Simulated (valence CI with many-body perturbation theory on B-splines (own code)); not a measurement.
# E1 transitions of Sg XXIV

Method: valence CI with perturbative core correlation (CI+MBPT): five valence electrons over a frozen Dirac-Fock core [Xe] 4f14 5d10, radial functions for each j: 7 s, 7 p, 7 d, 7 f, 4 g, 2 h, with the one-electron correlation potential Σ1 (screened to all orders), the two-electron term Σ2, the three-electron term Σ3, Breit, model QED; selected single and double excitations, second order for the rest, scaled by the run's own slope (own B-spline code, finite nucleus).

No measured spectrum was set against this ion. As an estimate, terms of the open shell hold to a few per cent of their energy, and close levels can change places; configurations with another count of f electrons can be misplaced by thousands of cm⁻¹. Among the levels kept, up to 1000 cm⁻¹ of a level comes from second order outside the variational space, and about a tenth of that is noise between levels of different J, which matters for small intervals. The start configuration was taken from a lighter ion of the sequence.

Lines 101 to 150 of 524 in falling wavelength, among levels below 261080 cm⁻¹, chosen from the strongest by gf and those to the six lowest levels. Wavelengths and rates use the calculated energies, so an error of 2000 cm⁻¹ moves a line at 1037 Å by 2.1 % and its rate by three times that or more. Electric multipoles are in the length gauge, E1 and E2 with the static RPA response of the core. Weak lines are less certain than strong ones. Lines between different terms over intervals too small for the method are left out, as are lines whose strength nearly cancels. Where a level lies close to another of its J and parity, the split of strength between their lines is uncertain. The highest levels of a list are the least certain.

Levels are named by their leading jj configuration (3d3/2^4 stands for four electrons in 3d with j = 3/2), which in mixed levels can hold well under half, so a name can repeat and another be missing. Letters in brackets count levels of one name in rising energy.

```csv
λ vac (Å),Upper,Lower,A (s⁻¹),S (a.u.)
1037,(5f5/2^2 5f7/2^2 6s) J=9/2 [a],(5f5/2^2 5f7/2 6s^2) J=9/2 [b],6.63e+04,3.65e-04
1036,(5f5/2^2 5f7/2^2 6s) J=11/2 [f],(5f5/2 5f7/2^2 6s^2) J=9/2 [b],1.09e+05,7.20e-04
1031,(5f5/2^3 5f7/2 6s) J=7/2 [d],(5f5/2^2 5f7/2 6s^2) J=5/2 [b],7.15e+04,3.10e-04
1030,(5f5/2^2 5f7/2^2 6s) J=9/2 [c],(5f5/2 5f7/2^2 6s^2) J=9/2 [a],9.52e+04,5.13e-04
1028,(5f5/2 5f7/2^3 6s) J=11/2 [d],(5f7/2^3 6s^2) J=11/2,8.55e+04,5.50e-04
1026,(5f5/2^2 5f7/2^2 6s) J=15/2 [e],(5f5/2 5f7/2^2 6s^2) J=17/2,6.49e+04,5.54e-04
1024,(5f5/2^2 5f7/2^2 6s) J=5/2 [h],(5f5/2 5f7/2^2 6s^2) J=3/2 [b],2.20e+05,7.01e-04
1022,(5f5/2^4 5f7/2) J=1/2,(5f5/2^3 5f7/2 6s) J=3/2 [b],4.38e+05,4.61e-04
1019,(5f5/2^2 5f7/2^2 6s) J=17/2 [d],(5f5/2 5f7/2^2 6s^2) J=17/2,3.95e+05,3.72e-03
1018,(5f5/2^4 5f7/2) J=7/2,(5f5/2^3 5f7/2 6s) J=7/2 [b],8.83e+04,3.67e-04
1014,(5f5/2 5f7/2^3 6s) J=13/2 [d],(5f7/2^3 6s^2) J=11/2,1.25e+05,8.99e-04
1014,(5f5/2^2 5f7/2^2 6s) J=13/2 [h],(5f7/2^3 6s^2) J=15/2,6.40e+04,4.61e-04
1011,(5f5/2^3 5f7/2 6s) J=7/2 [e],(5f5/2^2 5f7/2 6s^2) J=5/2 [b],7.76e+04,3.16e-04
1009,(5f5/2^4 5f7/2) J=9/2,(5f5/2^3 5f7/2 6s) J=11/2 [c],8.84e+04,4.48e-04
1008,(5f5/2^5) J=5/2,(5f5/2^4 6s) J=5/2,2.10e+05,6.35e-04
1007,(5f5/2^2 5f7/2^2 6s) J=5/2 [a],(5f5/2^2 5f7/2 6s^2) J=5/2 [b],1.36e+05,4.13e-04
1007,(5f5/2^3 5f7/2 6s) J=9/2 [c],(5f5/2^2 5f7/2 6s^2) J=7/2 [a],7.61e+04,3.83e-04
1006,(5f5/2^2 5f7/2^2 6s) J=9/2 [k],(5f5/2 5f7/2^2 6s^2) J=9/2 [c],8.32e+04,4.18e-04
997.6,(5f5/2^3 5f7/2 6s) J=7/2 [c],(5f5/2^2 5f7/2 6s^2) J=9/2 [a],2.62e+04,1.03e-04
990.9,(5f5/2 5f7/2^3 6s) J=7/2 [a],(5f5/2 5f7/2^2 6s^2) J=5/2 [b],1.48e+05,5.69e-04
985.5,(5f5/2^2 5f7/2^2 6s) J=13/2 [d],(5f5/2 5f7/2^2 6s^2) J=11/2 [a],1.12e+05,7.41e-04
985.0,(5f5/2 5f7/2^3 6s) J=11/2 [d],(5f7/2^3 6s^2) J=9/2,2.39e+05,1.35e-03
984.3,(5f5/2^2 5f7/2^2 6s) J=11/2 [e],(5f5/2 5f7/2^2 6s^2) J=11/2 [a],1.50e+05,8.48e-04
982.3,(5f5/2^3 5f7/2 6s) J=13/2 [c],(5f5/2^2 5f7/2 6s^2) J=11/2 [b],9.79e+04,6.41e-04
981.2,(5f5/2 5f7/2^3 6s) J=9/2 [d],(5f5/2 5f7/2^2 6s^2) J=7/2 [c],8.51e+04,3.97e-04
978.2,(5f5/2^4 5f7/2) J=7/2,(5f5/2^3 5f7/2 6s) J=5/2 [a],1.23e+05,4.54e-04
972.6,(5f5/2^2 5f7/2^2 6s) J=11/2 [i],(5f5/2 5f7/2^2 6s^2) J=11/2 [b],9.39e+04,5.12e-04
971.4,(5f5/2^2 5f7/2^2 6s) J=9/2 [d],(5f5/2 5f7/2^2 6s^2) J=7/2 [a],2.34e+05,1.06e-03
970.0,(5f5/2^2 5f7/2^2 6s) J=9/2 [h],(5f5/2 5f7/2^2 6s^2) J=11/2 [b],1.94e+05,8.74e-04
969.9,(5f5/2^5) J=5/2,(5f5/2^4 6s) J=3/2,2.66e+05,7.19e-04
963.5,(5f5/2^3 5f7/2 6s) J=11/2 [c],(5f5/2^2 5f7/2 6s^2) J=9/2 [a],1.17e+05,6.19e-04
961.5,(5f5/2^2 5f7/2^2 6s) J=13/2 [e],(5f5/2 5f7/2^2 6s^2) J=11/2 [a],1.81e+05,1.11e-03
960.6,(5f5/2 5f7/2^3 6s) J=15/2 [c],(5f7/2^3 6s^2) J=15/2,8.47e+04,5.93e-04
956.9,(5f5/2^2 5f7/2^2 6s) J=7/2 [a],(5f5/2^2 5f7/2 6s^2) J=5/2 [b],1.11e+05,3.86e-04
955.2,(5f5/2 5f7/2^3 6s) J=5/2 [e],(5f7/2^3 6s^2) J=3/2,1.73e+05,4.46e-04
955.1,(5f5/2^2 5f7/2^2 6s) J=11/2 [h],(5f5/2 5f7/2^2 6s^2) J=9/2 [b],3.00e+05,1.55e-03
954.0,(5f5/2 5f7/2^3 6s) J=9/2 [f],(5f7/2^3 6s^2) J=11/2,7.51e+04,3.22e-04
950.4,(5f5/2^3 5f7/2 6s) J=7/2 [d],(5f5/2^2 5f7/2 6s^2) J=7/2 [b],1.79e+05,6.08e-04
950.2,(5f5/2 5f7/2^3 6s) J=15/2 [b],(5f5/2 5f7/2^2 6s^2) J=17/2,6.48e+04,4.39e-04
949.2,(5f5/2^3 5f7/2 6s) J=9/2 [e],(5f5/2^2 5f7/2 6s^2) J=7/2 [b],1.72e+05,7.27e-04
949.1,(5f5/2^2 5f7/2^2 6s) J=3/2 [a],(5f5/2^2 5f7/2 6s^2) J=3/2 [b],1.84e+05,3.11e-04
948.7,(5f5/2^2 5f7/2^2 6s) J=5/2 [b],(5f5/2^2 5f7/2 6s^2) J=5/2 [b],3.30e+05,8.35e-04
948.7,(5f5/2^2 5f7/2^2 6s) J=3/2 [a],(5f5/2^2 5f7/2 6s^2) J=1/2,1.71e+05,2.89e-04
948.1,(5f5/2^2 5f7/2^2 6s) J=5/2 [b],(5f5/2^2 5f7/2 6s^2) J=3/2 [b],1.64e+05,4.14e-04
941.9,(5f5/2 5f7/2^3 6s) J=9/2 [e],(5f5/2 5f7/2^2 6s^2) J=7/2 [c],5.30e+05,2.18e-03
941.6,(5f5/2^2 5f7/2^2 6s) J=17/2 [a],(5f5/2^2 5f7/2 6s^2) J=15/2,5.51e+04,4.09e-04
938.5,(5f5/2^2 5f7/2^2 6s) J=9/2 [h],(5f5/2 5f7/2^2 6s^2) J=9/2 [b],2.68e+05,1.09e-03
932.8,(5f5/2^3 5f7/2 6s) J=7/2 [e],(5f5/2^2 5f7/2 6s^2) J=7/2 [b],1.41e+05,4.52e-04
930.2,(5f5/2^2 5f7/2^2 6s) J=9/2 [f],(5f5/2 5f7/2^2 6s^2) J=7/2 [a],7.46e+04,2.96e-04
928.3,(5f5/2^2 5f7/2^2 6s) J=5/2 [j],(5f5/2 5f7/2^2 6s^2) J=5/2 [b],1.39e+05,3.30e-04
```

Run time: the calculation behind this took 32 min of wall time on one thread of Intel Xeon at 2.3 GHz. The host was shared, so the time is rough.
